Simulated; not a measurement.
AgC₂NO⁻, that is Ag(CO)(CN) with one electron more. Charge -1, multiplicity 2. Geometry PBE0-D4/def2-SVP, that of the neutral singlet; atoms count from 1.

Cartesian coordinates in Å:
```
Ag 0.0029 0.0030 0.0023
C 2.0340 0.1127 0.0895
O 3.1560 0.1712 0.1360
C -2.0160 -0.1104 -0.0877
N -3.1769 -0.1765 -0.1401
```

In the def2 sets Ag takes a core potential; there is no spin–orbit coupling. The highest occupied level of the charge -1 doublet lies above zero (up to 0.99 eV). By energy differences its removal costs 0.98 eV (vertical, to the charge 0 singlet, at PBE0-D4/def2-TZVPD); a positive level beside a positive removal energy at the same level points to self-interaction error.

**Question.** Estimate the Mulliken populations from the PBE0/def2-TZVPD orbitals of the program.

**Answer.** 
```json
{"atom": "Ag1", "charge (e)": "-0.59", "spin (α − β)": "0.25", "d electrons": "9.64"}
{"atom": "C2", "charge (e)": "0.15", "spin (α − β)": "0.54", "d electrons": "–"}
{"atom": "O3", "charge (e)": "-0.29", "spin (α − β)": "0.21", "d electrons": "–"}
{"atom": "C4", "charge (e)": "0.12", "spin (α − β)": "-0.04", "d electrons": "–"}
{"atom": "N5", "charge (e)": "-0.40", "spin (α − β)": "0.04", "d electrons": "–"}
```
Mulliken values and Mayer orders depend strongly on the basis. With diffuse functions, as here, like atoms can get unlike values, and bond orders can come out too low or too high.

**Question.** Where does the spin sit?

**Answer.** Summed by element: Ag 0.25, C 0.50, O 0.21, N 0.04, of 1 unpaired in all. Largest on single atoms: C2 0.54, Ag1 0.25, O3 0.21.

**Question.** And the Mayer bond orders between bonded heavy atoms (over 0.3)?

**Answer.** Ag1–C2 0.76 (2.04 Å); Ag1–C4 0.51 (2.02 Å); C2–O3 2.18 (1.12 Å); C4–N5 2.41 (1.16 Å).
